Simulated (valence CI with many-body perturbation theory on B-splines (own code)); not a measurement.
# Rg¹⁰⁵⁺ in brief

Method: configuration interaction combined with many-body perturbation theory (CI+MBPT): four valence electrons over a frozen Dirac-Fock core [He], a basis of 11 s, 11 p, 10 d, 8 f, 5 g, 2 h functions for each j, with the one-electron correlation potential Σ1 (screened to all orders), the two-electron term Σ2, the three-electron term Σ3, Breit, model QED; selected single and double excitations, second order for the rest, scaled by the run's own slope (own B-spline code, finite nucleus).

No measured spectrum was set against this ion. As an estimate, large intervals hold to a few tenths of a per cent, small ones and those within an open d or f shell to about a per cent. Among the levels kept, up to 1600 cm⁻¹ of a level comes from second order outside the variational space, and about a tenth of that is noise between levels of different J, which matters for small intervals. The start configuration was taken from a lighter ion of the sequence.

Levels are named by their leading jj configuration (3d3/2^4 stands for four electrons in 3d with j = 3/2), which in mixed levels can hold well under half, so a name can repeat and another be missing.

Rates and lifetimes use the calculated energies. Strong lines usually hold to 10 to 20 %, long lifetimes can be off by a factor of two.

(1) What is the ground level?

(2) Name the longest-lived excited levels whose lifetime is computed, and their main decay.

(3) What is the ionisation energy?

(4) Where does the other parity begin?

(5) How well does LS coupling describe the low levels?

(6) Among levels below 43411 eV, which E1 lines absorb most strongly from the ground level?

Answers

(1) (2s^2 2p1/2^2) J=0, composition 67 % 2s2 2p2 3P + 33 % 2s2 2p2 1S.

(2) (2s 2p1/2^2 2p3/2) J=2 at 11213 eV lives 8.52 ps, mostly by M2 to (2s^2 2p1/2^2) J=0; (2s^2 2p1/2 2p3/2) J=2 at 10674 eV lives 4.65 ps, mostly by E2 to (2s^2 2p1/2^2) J=0.

(3) 51129 eV.

(4) At (2s 2p1/2^2 2p3/2) J=2, 11213 eV.

(5) Among the lowest 20 levels the leading LS term, summed over configurations, holds 68 % on average. For single configurations the figures are 68 % in LS and 100 % in jj coupling. Terms mix most in the J = 1 level at 11377 eV, where the leading one holds 33 %.

(6) to (2s^2 2p1/2 3d3/2) J=1 at 0.03737 nm, f = 0.764; to (2s 2p1/2^2 2p3/2) J=1 at 0.1090 nm, f = 0.596; to (2s 2p1/2^2 3p1/2) J=1 at 0.04081 nm, f = 0.278.

The calculation behind this needed 1.9 min of wall time on one thread of Arm Neoverse V1. The host was shared, so the time is rough.
